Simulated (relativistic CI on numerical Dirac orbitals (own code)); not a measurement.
## Forbidden lines of Fr⁵⁸⁺

Calculated at this level of theory: Dirac-Coulomb-Breit CI, orbitals from a KLI potential per configuration, a model potential for QED, unscaled Slater integrals (own radial code, finite nucleus).

Configurations in the expansion (outside the closed core [Ar]): 3d¹⁰4s, 3d¹⁰4p, 3d¹⁰4d, 3d¹⁰4f, 3d¹⁰5s, 3d¹⁰5p, 3d¹⁰5d, 3d¹⁰5f, 3d¹⁰5g, 3d¹⁰6s, 3d⁹4s², 3d¹⁰6p, 3d¹⁰6d, 3d¹⁰6f, 3d⁹4s4p, 3d¹⁰7s, 3d⁹4s4d, 3d¹⁰8s, 3d⁹4s4f, 3d⁹4s5s, 3d⁹4s5p, 3d⁹4s5d, 3d⁹4s5f. Double excitations out of closed p, d and f shells are left out; levels of such configurations are missing from the list, as are those of other unlisted configurations, and high levels can miss mixing partners.

| λ vac (nm) | Lower | Upper | Type | A (s⁻¹) | E lower (10³ cm⁻¹) | E upper (10³ cm⁻¹) |
| --- | --- | --- | --- | --- | --- | --- |
| 0.39875 | 3d¹⁰4s ²S1/2 [1] | 3d⁹4s4d ²D3/2 [83] | E2 | 2.59e+10 | 0.0 | 25078.1 |
| 0.40007 | 3d¹⁰4s ²S1/2 [1] | 3d⁹4s4d ⁴D5/2 [79] | E2 | 2.18e+10 | 0.0 | 24995.4 |
| 0.40550 | 3d¹⁰4s ²S1/2 [1] | 3d⁹4s4d ⁴F5/2 [74] | E2 | 5.85e+10 | 0.0 | 24661.1 |
| 0.41803 | 3d¹⁰4s ²S1/2 [1] | 3d⁹4s4d ²D5/2 [66] | E2 | 2.56e+10 | 0.0 | 23921.5 |
| 0.41814 | 3d¹⁰4s ²S1/2 [1] | 3d⁹4s4d ²P3/2 [65] | E2 | 7.06e+10 | 0.0 | 23915.3 |
| 0.41924 | 3d¹⁰4s ²S1/2 [1] | 3d⁹4s4d ²D5/2 [63] | E2 | 6.41e+10 | 0.0 | 23852.8 |
| 0.49768 | 3d¹⁰4s ²S1/2 [1] | 3d⁹4s² ²D3/2 [26] | E2 | 2.07e+10 | 0.0 | 20093.3 |
| 0.49816 | 3d¹⁰4f ²F°7/2 [7] | 3d⁹4s4f ²G°9/2 [119] | E2 | 1.61e+10 | 6736.0 | 26809.9 |
| 0.49934 | 3d¹⁰4p ²P°1/2 [2] | 3d⁹4s4p ²F°5/2 [31] | E2 | 1.56e+10 | 1062.7 | 21089.0 |
| 0.49936 | 3d¹⁰4f ²F°5/2 [6] | 3d⁹4s4f ⁴H°9/2 [109] | E2 | 1.45e+10 | 6620.1 | 26645.9 |
| 0.49944 | 3d¹⁰4f ²F°7/2 [7] | 3d⁹4s4f ²H°11/2 [115] | E2 | 1.52e+10 | 6736.0 | 26758.4 |
| 0.49963 | 3d¹⁰4d ²D5/2 [5] | 3d⁹4s4d ²G9/2 [77] | E2 | 1.56e+10 | 4965.1 | 24979.7 |
| 0.50084 | 3d¹⁰4p ²P°3/2 [3] | 3d⁹4s4p ²F°7/2 [45] | E2 | 1.54e+10 | 2991.5 | 22957.9 |
| 0.52775 | 3d¹⁰4f ²F°7/2 [7] | 3d⁹4s4f ²G°9/2 [105] | E2 | 1.39e+10 | 6736.0 | 25684.3 |
| 0.52829 | 3d¹⁰4s ²S1/2 [1] | 3d⁹4s² ²D5/2 [18] | E2 | 1.76e+10 | 0.0 | 18928.8 |
| 0.52866 | 3d¹⁰4f ²F°5/2 [6] | 3d⁹4s4f ²G°7/2 [95] | E2 | 1.87e+10 | 6620.1 | 25535.7 |
| 0.52879 | 3d¹⁰4f ²F°7/2 [7] | 3d⁹4s4f ²F°7/2 [102] | E2 | 1.64e+10 | 6736.0 | 25647.1 |
| 0.52981 | 3d¹⁰4f ²F°7/2 [7] | 3d⁹4s4f ²H°11/2 [99] | E2 | 1.79e+10 | 6736.0 | 25610.7 |
| 0.53008 | 3d¹⁰4p ²P°1/2 [2] | 3d⁹4s4p ²F°5/2 [23] | E2 | 1.45e+10 | 1062.7 | 19927.7 |
| 0.53054 | 3d¹⁰4f ²F°5/2 [6] | 3d⁹4s4f ²H°9/2 [88] | E2 | 1.57e+10 | 6620.1 | 25468.7 |

Terms are leading LS components. Brackets give the number of a level in order of energy, since labels repeat. The list gives strong lines, with weight on those to low levels, among the lowest 126 of 227 levels, so that lines to higher ones, which can be the strongest, are missing. Levels whose partners in the same complex of configurations lie outside the list can be far off, and so can their lines. Rates are taken at the computed energies, electric ones in the length gauge.

At this charge energies of transitions that change n are usually good to better than 1 %, and those within a shell (Δn = 0) to a few per cent.

LS names give the leading component of a level, which can be under half, so a name can repeat, a term be missing and a line seem to break the LS rules.

Cost: the calculation behind this needed 1.5 s of wall time on one thread of AMD EPYC 7R43 (Zen 3). The host was shared with other jobs.
